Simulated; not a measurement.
Pa23+, configuration [Kr] 4d10 4f14 5s2 5p5 6d1 (not the ground configuration). Calculated with a radial shooting solver on a logarithmic mesh with Libxc functionals: Dirac Kohn-Sham, PBE, spin-unpolarised, spherical densities, finite nucleus; open shells are shared between the two j in proportion to 2j + 1; Fermi nuclear charge, rms radius 5.6995 fm.

X-ray form factor f0, the Fourier transform of the density (f0(0) = 68):

| sin(theta)/lambda (1/angstrom) | f0 (electrons) |
|---|---|
| 0.05 | 67.804 |
| 0.1 | 67.226 |
| 0.15 | 66.295 |
| 0.2 | 65.058 |
| 0.25 | 63.566 |
| 0.3 | 61.875 |
| 0.4 | 58.093 |
| 0.5 | 54.035 |
| 0.6 | 49.912 |
| 0.8 | 42.024 |
| 1 | 35.221 |
| 1.25 | 28.567 |
| 1.5 | 23.634 |
| 2 | 17.409 |

The run behind this needed 0.12 s of wall time on one thread (processor not recorded).
